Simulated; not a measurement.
Results of a calculation; reference values are marked as such.
Code: a radial shooting solver on a logarithmic mesh with Libxc functionals. Model: non-relativistic Kohn-Sham, LDA (Slater exchange, Perdew-Wang correlation), spin-polarised, spherical densities, point nucleus; open shells are filled with parallel spins first (spin-orbit coupling, left out, can overturn this in heavy ions). Response by self-consistent Sternheimer equations with the Hartree and adiabatic LDA kernel. For heavy and open-shell atoms this level of theory can miss by tens of per cent. Rank Nd2+, Rf, Ne, Tb2+, Os+ (NIST ground configurations) by static dipole polarisability, largest first.

Answer. Rf 144.1, Os+ 34.27, Nd2+ 10.12, Tb2+ 7.964, Ne 3.052 bohr^3.

Timing: 5 timed runs behind this took 1.1 to 2.5 s of wall time each (median 1.5 s), on one thread (processor not recorded).
